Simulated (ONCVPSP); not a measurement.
## U: excitation energies, all-electron against ONCV

ONCVPSP 4.0.1 input, shortened (lines: element, Z, core and valence counts, functional; n l f; lmax; l rc ep ncon nbas qcut; lloc lpopt rc5 dvloc0; l nproj debl; icmod fcfact rcfact), PBE, fully relativistic:

```
  U 92.00   13    5        4      upf
    1    0    2.00
    2    0    2.00
    2    1    6.00
    3    0    2.00
    3    1    6.00
    3    2   10.00
    4    0    2.00
    4    1    6.00
    4    2   10.00
    4    3   14.00
    5    0    2.00
    5    1    6.00
    5    2   10.00
    5    3    3.00
    6    0    2.00
    6    1    6.00
    6    2    2.00
    7    0    1.00
    3
    0    2.70    0.00    4    8    5.10
    1    1.95    0.00    4    8    5.10
    2    4.00    0.00    4    9    3.40
    3    1.10    0.00    4    7   10.30
    4    5    1.10    2.00
    0    3    0.60
    1    2    3.70
    2    1    3.00
    3    3    2.00
    3    2.25    1.45
```

Open shells are filled in proportion to 2j + 1.

Energies are relative to the spin-unpolarised reference configuration 5f3 6s2 6p6 6d2 7s1; without spin polarisation the order of configurations can differ from experiment. Not all tests gave a result: 1 of 4 tests not solved or not reliable.

| valence configuration | charge | ΔE all-electron (eV) | error AE − PS (meV) |
| --- | --- | --- | --- |
| 5f3 6s2 6p6 6d1 7s2 | 0 | -1.968 | -3.7 |
| 5f3 6s2 6p6 6d1 7s1 | +1 | 4.748 | -0.1 |
| 5f3 6s2 6p6 6d1 7s0 | +2 | 16.796 | +0.4 |

Note: ghosts flagged at negative energy: s at -170.6 eV, p3/2 at -29.3 eV, d5/2 at -16.3 eV, d3/2 at -8.6 eV; GHOST(+) flagged for p1/2 at 30.2 eV, f7/2 at 136.3 eV. A true bound ghost makes a file unfit for plane-wave use.

The ONCVPSP run behind this took 8.3 s of wall time on one thread (processor not recorded).
